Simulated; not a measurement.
A trace of molecular dynamics of a periodic cell of 35 atoms, H4CO2 (contents 5 H2O + 5 H2CO, density as packed 0.97 g/cm³ with natural masses).

Theory: DFT r2SCAN-D3(BJ), scalar-relativistic, plane waves, PAW. Settings: cutoff 500 eV, k mesh 1x1x1, fermi-dirac smearing 0.02 eV, no spin polarisation.

```json
{
 "ensemble": "NVE (velocity Verlet)",
 "starting velocities drawn for": "1500 K",
 "seed": "355439"
}
```

```
time (fs)    T (K)  potential energy less start (eV)  conserved less start (meV/atom)
      0.0     1500                             0.000                             0.00
      6.0     3221                             9.038                           474.28
     12.0    90539                            20.473                         11765.27
     18.0   535342                            46.546                         68362.73
     24.0   600178                            48.187                         76550.87
     30.0   632123                            61.315                         80937.22
     36.0  1728525                            67.354                        218781.54
```

Problem. Is this trajectory sound?

Solution. The conserved energy changed by up to 220000 meV per atom, so the integration failed: the time step of 3 fs is too long for the fastest motions that this run met, and the later frames carry no physical meaning.

Run time: 27 min on 1 thread of Arm Neoverse V1 (shared host), peak memory 1.3 GiB.
